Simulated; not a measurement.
`FB(O[SiH3])O[SiH3]` + `CN[SiH2]O` → `CN([SiH3])[SiH2]O` + `OB(F)O[SiH3]`  (ligand exchange at the Si–O bond)

Computed with an electronic-structure code on PBE0-D4/def2-TZVP structures; ΔE is electronic, products minus reactants. CCSD(T)/CBS adds triple-zeta CCSD(T) − MP2 to the extrapolated MP2 energy (def2 sets, frozen cores). DFT in def2-TZVPP. B3LYP here is the variant with VWN-RPA as its local correlation; programs differ in this. Each species was taken in one conformer, which may not be the lowest.

`FB(O[SiH3])O[SiH3]`:

Z-matrix (Å, degrees):
```
Si
O 1 1.655
H 1 1.484 2 110.1
H 1 1.484 2 110.1 3 -121.1
H 1 1.480 2 106.5 3 119.4
B 2 1.348 1 133.1 3 61.1
F 6 1.344 2 119.5 1 -0.1
O 6 1.348 2 121.0 1 179.9
Si 8 1.655 6 133.1 2 -179.9
H 9 1.480 8 106.5 6 179.8
H 9 1.484 8 110.1 6 60.4
H 9 1.484 8 110.1 6 -60.7
```

`CN[SiH2]O`:

Cartesian coordinates in Å:
```
C -0.300 -1.319 0.804
N -0.120 -0.656 -0.468
Si 0.554 0.894 -0.691
O -0.433 2.203 -0.495
H -1.313 -1.212 1.210
H 0.394 -0.895 1.535
H -0.076 -2.388 0.732
H -0.671 -1.053 -1.213
H 0.985 0.997 -2.103
H 1.667 0.986 0.294
H -0.687 2.442 0.397
```

`CN([SiH3])[SiH2]O`:

Cartesian coordinates in Å:
```
C -1.245 0.944 -0.121
N -0.215 -0.045 0.187
Si 0.405 -0.017 1.802
Si 0.438 -1.005 -1.080
O 1.673 -0.328 -1.936
H -1.738 0.704 -1.068
H -0.838 1.959 -0.201
H -2.021 0.957 0.652
H -0.705 -0.229 2.772
H 1.420 -1.090 1.934
H 1.026 1.299 2.128
H 1.030 -2.220 -0.485
H -0.692 -1.285 -2.008
H 1.461 0.355 -2.573
```

`OB(F)O[SiH3]`:

Z-matrix (Å, degrees):
```
Si
O 1 1.655
H 1 1.484 2 110.2
H 1 1.484 2 110.2 3 -121.4
H 1 1.480 2 106.4 3 119.3
B 2 1.348 1 131.9 3 60.8
F 6 1.334 2 118.9 1 180.0
O 6 1.359 2 121.1 1 -0.0
H 8 0.960 6 113.4 2 180.0
```

CCSD(T)/CBS gives +7.6 kcal/mol.

(1) Another level gave +7.7 kcal/mol. Which?
A. ωB97M-V/def2-TZVPP
B. B2PLYP/def2-TZVPP
C. PBE-D4/def2-TZVPP
D. B3LYP/def2-TZVPP

Largest T1 diagnostic among the species: 0.012.

## Answers

(1) A. ωB97M-V 7.7, PBE-D4 6.4, B2PLYP 9.1, B3LYP 10.3 kcal/mol.

The D4 term adds −1.9 kcal/mol with B3LYP and −1.0 kcal/mol with PBE0; it sums over pairs of atoms, weighted by their polarisabilities, and B3LYP, whose exchange is more repulsive, gets the larger term. In def2-TZVPP, CCSD(T) changes the Hartree–Fock value by −5.0 kcal/mol (the triples alone add −0.8 kcal/mol) and MP2 changes it by −5.5 kcal/mol.

CCSD(T)/CBS has its own doubt, a few kJ/mol and more with outer-core shells, so smaller differences from it don't rank the levels.

Wall-clock times of runs on species here (9 to 14 atoms): PBE-D4/def2-TZVPP single point (4 runs), 2.7 to 7 s each on 2 to 4 threads, plus one NVIDIA H100 GPU for one of the runs; B97M-V/def2-TZVPP single point (3 runs), 9.5 to 19 s each on 2 to 4 threads; PBE0-D4/def2-TZVP relaxation (4 runs), 34 s to 4.1 min each on 2 to 4 threads, plus one NVIDIA H100 GPU for one of the runs; CCSD(T)/def2-TZVPP single point (4 runs), 11 s to 5.7 min each on 2 to 4 threads, plus one NVIDIA H100 GPU for one of the runs. They ran on various AMD EPYC, Arm Neoverse and Intel Xeon processors (where recorded). Some hosts and some GPUs were shared, and the program was a development build.
